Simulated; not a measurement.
`C[B](C)[InH2]` + `[F][Zr]([F])([Cl])[SeH]` → `C[Se][Zr]([F])([F])[Cl]` + `C[BH][InH2]`  (substitution at a C–B bond)

Gas-phase electronic energies from the program, PBE0-D4/def2-TZVP geometries. CCSD(T)/CBS adds triple-zeta CCSD(T) − MP2 to the extrapolated MP2 energy (def2 sets, frozen cores). Functionals use def2-TZVPP. def2 core potentials past Kr. For In, Se, Zr outer-core shells are correlated without core-valence functions, which leaves a few kJ/mol of doubt a bond. Scalar relativity is left out up to krypton. One conformer a species, not always the lowest. Close contacts that the SMILES don't draw, and that count in the energies: H···Zr 2.72 Å in `C[Se][Zr]([F])([F])[Cl]`.

`C[B](C)[InH2]`:

Cartesian coordinates in Å:
```
C 0.636 -0.486 1.400
B 0.010 0.056 0.073
C -0.436 1.552 0.006
In -0.244 -1.305 -1.721
H 0.500 -1.549 1.607
H 1.722 -0.343 1.267
H 0.361 0.097 2.286
H -0.411 2.027 -0.977
H -1.498 1.533 0.303
H 0.069 2.196 0.735
H -1.711 -2.168 -2.084
H 1.004 -1.609 -2.894
```

`[F][Zr]([F])([Cl])[SeH]`:

Z-matrix (Å, degrees):
```
Zr
F 1 1.882
Cl 1 2.336 2 110.1
F 1 1.885 2 112.5 3 121.3
Se 1 2.566 2 106.9 3 -119.8
H 5 1.475 1 87.2 2 -159.8
```

`C[Se][Zr]([F])([F])[Cl]`:

Z-matrix (Å, degrees):
```
C
Zr 1 3.109
Se 1 1.974 2 54.4
H 1 1.095 2 59.2 3 -175.9
H 1 1.087 2 127.3 3 -85.8
H 1 1.087 2 121.5 3 90.4
F 2 1.885 1 147.8 3 7.7
F 2 1.894 1 83.8 3 128.6
Cl 2 2.346 1 88.7 3 -122.6
```

`C[BH][InH2]`:

```xyz
9

C    -0.918   -1.138    0.355
B     0.465   -0.441    0.218
In    0.834    1.602   -0.643
H    -0.871   -2.226    0.250
H    -1.185   -0.967    1.413
H    -1.741   -0.746   -0.243
H     1.412   -1.028    0.672
H     1.271    1.874   -2.301
H     0.734    3.070    0.279
```

CCSD(T)/CBS gives +13.2 kcal/mol.

Task: Another level gave +14.2 kcal/mol. Which?
A. CCSD(T)/def2-TZVPP
B. r2SCANh-D4/def2-TZVPP
C. RPA@PBE/def2-TZVPP
D. LDA (SPW92)/def2-TZVPP

Result: B. r2SCANh-D4 14.2, CCSD(T)/def2-TZVPP 12.7, LDA (SPW92) 15.6, RPA@PBE/def2-TZVPP 11.4 kcal/mol.

Largest T1 diagnostic among the species: 0.016.

Leaving LDA and LC-ωPBE aside and taking each functional with its dispersion term where it has one, the values, not all of them listed here, spread over 1.9 kcal/mol, from BLYP-D4 to B97M-V. LDA lies +1.5 kcal/mol from PBE without D4. In def2-TZVPP, CCSD(T) changes the Hartree–Fock value by −1.4 kcal/mol (the triples alone add −0.4 kcal/mol) and MP2 changes it by −1.7 kcal/mol.

CCSD(T)/CBS has its own doubt, a few kJ/mol and more with outer-core shells, so smaller differences from it don't rank the levels.

Wall-clock times of runs on species here (6 to 12 atoms): BLYP-D4/def2-TZVPP single point (4 runs), 1.2 to 2.7 s each on 2 to 4 threads, plus one NVIDIA H100 GPU for one of the runs; LC-wPBE/def2-TZVPP single point (4 runs), 1.6 to 3.6 s each on 2 to 4 threads, plus one NVIDIA H100 GPU for one of the runs; PBE0-D4/def2-TZVP relaxation (4 runs), 34 to 90 s each on 2 to 4 threads, plus one NVIDIA H100 GPU for one of the runs; PBE0-D4/def2-TZVP vibrational analysis (4 runs), 96 s to 2.2 min each on 2 to 4 threads, plus one NVIDIA H100 GPU for one of the runs. They ran on various AMD EPYC, Arm Neoverse and Intel Xeon processors. The hosts and some GPUs were shared with other jobs. The program was a development build.
